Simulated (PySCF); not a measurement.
Someone meant to run CASSCF(8,9)/6-31G in PySCF on H7NOSi2 (SMILES N[SiH2]O[SiH3]), singlet, geometry from GFN2-xTB.

The PySCF input:
```python
from pyscf import gto, scf, mcscf
import numpy

mol = gto.M(
    atom='''
Si    1.88755958    0.06525472    0.22429815
O     0.42246048    0.09795816   -0.45280841
Si   -1.16499592   -0.21906192   -0.54861213
N    -1.85674309    0.16890979    0.97866101
H     2.26223018   -1.32479642    0.47894982
H     2.74804736    0.70040114   -0.77111330
H     1.84109962    0.82801252    1.47318254
H    -1.57726142    0.59559302   -1.69460152
H    -1.37240916   -1.65108020   -0.73834138
H    -1.55727948    1.01092530    1.44434913
H    -2.84280032    0.02821168    1.11981080
''',
    basis='6-31g',
    verbose=4,
)

mf = scf.RHF(mol)
mf.kernel()
mc = mcscf.CASSCF(mf, 59, 8)
mc.fix_spin_(ss=0.0)
mc.kernel()
occ = numpy.linalg.eigvalsh(mc.fcisolver.make_rdm1(mc.ci, mc.ncas, mc.nelecas))[::-1]
ss = mc.fcisolver.spin_square(mc.ci, mc.ncas, mc.nelecas)[0]
print('natural occupations', occ.round(4), ' <S^2>', round(ss, 4))
```

What the program printed (banner, timings and long lists left out):

```

******** <class 'pyscf.scf.hf.RHF'> ********
method = RHF
initial guess = minao
damping factor = 0
level_shift factor = 0
DIIS = <class 'pyscf.scf.diis.CDIIS'>
diis_start_cycle = 1
diis_space = 8
diis_damp = 0
SCF conv_tol = 1e-09
SCF conv_tol_grad = None
SCF max_cycles = 50
direct_scf = True
direct_scf_tol = 1e-13
Set gradient conv threshold to 3.16228e-05
Initial guess from minao.
init E= -711.442795279773
  HOMO = -0.286770065011005  LUMO = 0.0572727765388235  gap/eV = 9.36188
cycle= 1 E= -711.07617893573  delta_E= 0.367  |g|= 0.551  |ddm|= 2.85
  HOMO = -0.372287720018355  LUMO = 0.137818529304971  gap/eV = 13.88070
cycle= 2 E= -711.12729286733  delta_E= -0.0511  |g|= 0.334  |ddm|= 0.751
  HOMO = -0.397554868503205  LUMO = 0.13292240247336  gap/eV = 14.43502
cycle= 3 E= -711.148750720578  delta_E= -0.0215  |g|= 0.0416  |ddm|= 0.259
  HOMO = -0.395965333444775  LUMO = 0.139129268528305  gap/eV = 14.56067
cycle= 4 E= -711.149369272999  delta_E= -0.000619  |g|= 0.00812  |ddm|= 0.0831
  HOMO = -0.393972254964431  LUMO = 0.1388806612365  gap/eV = 14.49967
cycle= 5 E= -711.149390969007  delta_E= -2.17e-05  |g|= 0.00258  |ddm|= 0.0135
  HOMO = -0.394673585768215  LUMO = 0.138741977666555  gap/eV = 14.51498
cycle= 6 E= -711.149394270375  delta_E= -3.3e-06  |g|= 0.000614  |ddm|= 0.00589
  HOMO = -0.394652447189402  LUMO = 0.13879931992538  gap/eV = 14.51596
cycle= 7 E= -711.149394674836  delta_E= -4.04e-07  |g|= 0.000153  |ddm|= 0.00254
  HOMO = -0.394657796249183  LUMO = 0.138790712890057  gap/eV = 14.51587
cycle= 8 E= -711.149394701593  delta_E= -2.68e-08  |g|= 1.87e-05  |ddm|= 0.000783
  HOMO = -0.394659087008125  LUMO = 0.138791050767729  gap/eV = 14.51592
cycle= 9 E= -711.149394701866  delta_E= -2.73e-10  |g|= 3.73e-06  |ddm|= 6.71e-05
  HOMO = -0.394659570163082  LUMO = 0.138790937777349  gap/eV = 14.51593
Extra cycle  E= -711.149394701877  delta_E= -1.03e-11  |g|= 1.63e-06  |ddm|= 8.59e-06
converged SCF energy = -711.149394701877
Traceback (most recent call last):
  File "input.py", line 26, in <module>
  File "site-packages/pyscf/mcscf/mc1step.py", line 870, in kernel
  File "site-packages/pyscf/mcscf/casci.py", line 878, in check_sanity
AssertionError
```

Question: Find the mistake and give the fix.

Answer: The active space reaches past the basis. The run stops with an error: `AssertionError`. Mend: 9 orbitals.
```diff
 mf.kernel()
-mc = mcscf.CASSCF(mf, 59, 8)
+mc = mcscf.CASSCF(mf, 9, 8)
 mc.fix_spin_(ss=0.0)
```
The mended run converges to -711.22203 Eh.
